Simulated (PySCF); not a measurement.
## Electron correlation in Lr⁷⁸⁺ (lawrencium, charge +78)

[Ar] 3d7, high-spin 4F determinant. Calculation: PySCF 2.14, in an even-tempered Gaussian basis (16 s from 27 bohr⁻², ratio 2.5; 13 p from 36 bohr⁻², ratio 2.5; 7 d from 36 bohr⁻², ratio 2.5; 4 f from 140 bohr⁻², ratio 2.7; 3 g from 200 bohr⁻², ratio 2.7); scalar relativity by spin-free X2C-1e. Frozen: [Ne]; 15 electrons correlated; the 23 highest virtual orbitals of each spin left out.

```csv
level,correlation energy (mhartree)
CCSD,-624.09
(T),-0.21
CCSD(T),-624.30
```

Diagnostics: T1 = 6.0e-05, D1 = 0.0001, largest double amplitude 0.006.

Spin-orbit coupling is strong in this species (close to jj coupling), so the high-spin LS determinant is a model state, not a physical level.

Cost of the coupled-cluster step: 110 s of wall time on 1 thread of Intel(R) Xeon(R) 6975P-C (shared host), for 15 correlated electrons.

Iterations:

```
CC2 = 0
CCSD nocc = (np.int64(9), np.int64(6)), nmo = (117, 117)
frozen orbitals [[0, 1, 2, 3, 4, 122, 123, 124, 125, 126, 127, 128, 129, 130, 131, 132, 133, 134, 135, 136, 137, 138, 139, 140, 141, 142, 143, 144], [0, 1, 2, 3, 4, 122, 123, 124, 125, 126, 127, 128, 129, 130, 131, 132, 133, 134, 135, 136, 137, 138, 139, 140, 141, 142, 143, 144]]
max_cycle = 100
direct = 0
conv_tol = 1e-08
conv_tol_normt = 1e-06
diis_space = 8
diis_start_cycle = 0
Init t2, MP2 energy = -0.624802090158244
Init E_corr(UCCSD) = -0.624802090158244
cycle = 1  E_corr(UCCSD) = -0.623854054005372  dE = 0.000948036153  norm(t1,t2) = 0.000932143
cycle = 2  E_corr(UCCSD) = -0.624077798091506  dE = -0.000223744086  norm(t1,t2) = 9.90765e-05
cycle = 3  E_corr(UCCSD) = -0.624087615465187  dE = -9.81737368e-06  norm(t1,t2) = 1.27348e-05
cycle = 4  E_corr(UCCSD) = -0.624087703959834  dE = -8.84946465e-08  norm(t1,t2) = 1.21585e-07
cycle = 5  E_corr(UCCSD) = -0.624087694667196  dE = 9.29263755e-09  norm(t1,t2) = 5.28593e-09
UCCSD converged
E(UCCSD) = -30821.22723916979  E_corr = -0.624087694667196
UCCSD(T) correction = -0.000212133300204958
```

At this charge the one-electron X2C treatment keeps the bare 1/r₁₂, with no two-electron picture change or Breit term. The effect here is smaller than on the frozen 1s shell; and a scalar Hamiltonian misses the large spin-orbit splitting of the p shells, which matters for ns² → np² pairs.

Spin-orbit coupling is strong in this species, so the high-spin LS determinant is a model state.
